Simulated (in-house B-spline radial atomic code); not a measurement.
## Binding energies in Fe VII (Fe6+)

NIST's tabulated ground configuration is [Ar] 3d2; each binding energy is the energy of the ion with one electron taken from that subshell, relaxed, less that of the parent. Computed with a radial B-spline atomic code at the basis-set limit: Dirac-Hartree-Fock, average of configuration, Fermi nucleus of rms radius 3.7377 fm. Energies include first-order Breit, QED and recoil terms.

| subshell | X-ray name | binding energy (eV) | -ε (eV) | relaxation (eV) |
| --- | --- | --- | --- | --- |
| 2s | L1 | 990.5 | 1002.6 | 11.2 |
| 2p1/2 | L2 | 862.8 | 876.4 | 12.8 |
| 2p3/2 | L3 | 850.6 | 863.8 | 12.6 |
| 3s | M1 | 221.6 | 223.4 | 1.7 |
| 3p1/2 | M2 | 180 | 181.7 | 1.7 |
| 3p3/2 | M3 | 178.2 | 179.9 | 1.6 |
| 3d | M4,5 | 122.2 | 123.7 | 1.5 |

Relaxation = -ε minus the binding energy without Breit, QED and recoil terms.

Emission lines follow as differences of binding energies, with λ = 12398.42 eV·Å / E:

| line | holes | energy (eV) | wavelength (Å) |
| --- | --- | --- | --- |
| L1-M3 | 2s → 3p3/2 | 812.3 | 15.263 |
| L3-M1 | 2p3/2 → 3s | 629.0 | 19.711 |

Problem. What does it cost to remove both a 3s and a 3p3/2 electron?

Solution. 424.8 eV, which is 25.02 eV more than the two single binding energies together.

Problem. What does it cost to remove both a 2p3/2 and a 2p1/2 electron?

Solution. 1790.9 eV, which is 77.53 eV more than the two single binding energies together.

Time and hardware: 21 timed runs behind this took 0.58 to 1.1 s of wall time each (median 0.62 s), on one thread (processor not recorded).
